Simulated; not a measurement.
Two members of one family (Series AlX3), computed with an electronic-structure code in the gas phase. The two geometries come from different levels. Binding counts from free atoms in the multiplicity of their measured ground term, without zero-point energy. The structures are stationary points that may keep the symmetry of their start.

First: Al(NCS)3 (singlet, charge 0, B3LYP-D4/def2-SVP geometry).

Cartesian coordinates in Å:
```
Al 0.000 -0.006 0.001
N -0.186 0.818 1.549
C -0.323 1.382 2.601
S -0.500 2.121 3.981
N 1.593 -0.139 -0.740
C 2.687 -0.222 -1.234
S 4.118 -0.330 -1.884
N -1.408 -0.693 -0.807
C -2.363 -1.159 -1.367
S -3.616 -1.771 -2.100
```

```json
{"level": "PBE-D4/def2-SVP", "HOMO (eV)": "-6.40", "LUMO (eV)": "-2.97", "gap (eV)": "3.44", "binding per atom (eV)": "5.28"}
{"level": "PBE-D4/def2-TZVPD", "HOMO (eV)": "-6.57", "LUMO (eV)": "-3.13", "gap (eV)": "3.44", "binding per atom (eV)": "5.23"}
{"level": "PBE0-D4/def2-SVP", "HOMO (eV)": "-7.57", "LUMO (eV)": "-2.31", "gap (eV)": "5.27", "binding per atom (eV)": "5.00"}
{"level": "PBE0-D4/def2-TZVP", "HOMO (eV)": "-7.65", "LUMO (eV)": "-2.38", "gap (eV)": "5.27", "binding per atom (eV)": "4.97"}
{"level": "HSE06-D4/def2-TZVP", "HOMO (eV)": "-7.27", "LUMO (eV)": "-2.74", "gap (eV)": "4.53", "binding per atom (eV)": "4.98"}
```

Second: Al(NH2)3 (singlet, charge 0, r2SCAN-D4/def2-SVP geometry).

```xyz
10

Al    0.002    0.000   -0.001
N     0.540   -1.140    1.255
H    -0.041   -1.847    1.692
H     1.473   -1.184    1.649
N     1.197    0.900   -0.960
H     0.997    1.714   -1.533
H     2.187    0.684   -1.023
N    -1.736    0.238   -0.295
H    -2.482   -0.049    0.329
H    -2.138    0.683   -1.113
```

Question: What does the change do? Estimate second minus first.

Answer: 
```json
{"level": "PBE-D4/def2-SVP", "Δ HOMO (eV)": "1.56", "Δ LUMO (eV)": "2.86", "Δ gap (eV)": "1.30", "Δ binding per atom (eV)": "-1.68"}
{"level": "PBE-D4/def2-TZVPD", "Δ HOMO (eV)": "1.12", "Δ LUMO (eV)": "2.05", "Δ gap (eV)": "0.93", "Δ binding per atom (eV)": "-1.59"}
{"level": "PBE0-D4/def2-SVP", "Δ HOMO (eV)": "1.22", "Δ LUMO (eV)": "3.02", "Δ gap (eV)": "1.80", "Δ binding per atom (eV)": "-1.48"}
{"level": "PBE0-D4/def2-TZVP", "Δ HOMO (eV)": "0.94", "Δ LUMO (eV)": "2.65", "Δ gap (eV)": "1.72", "Δ binding per atom (eV)": "-1.42"}
{"level": "HSE06-D4/def2-TZVP", "Δ HOMO (eV)": "0.96", "Δ LUMO (eV)": "2.65", "Δ gap (eV)": "1.69", "Δ binding per atom (eV)": "-1.43"}
```

Time and hardware: 19 timed runs behind this (inputs of 10 atoms) needed 0.9 to 27 s of wall time each (median 4.1 s), on 2 threads of AMD EPYC 7R13 or Arm Neoverse V2, plus one NVIDIA H100 GPU for 7 of the runs. For example: PBE-D4/def2-SVP single point (2 runs), 0.9 to 2.9 s each on 2 threads; PBE-D4/def2-TZVPD single point (4 runs), 2.3 to 6 s each on 2 threads, plus one NVIDIA H100 GPU for 2 of the runs; PBE0-D4/def2-TZVP single point (6 runs), 2.1 to 11 s each on 2 threads, plus one NVIDIA H100 GPU for 3 of the runs; r2SCAN-D4/def2-SVP relaxation, 27 s on 2 threads. Each time covers all that its run computed. The hosts and some GPUs were shared, so the times are rough. The program was a development build.
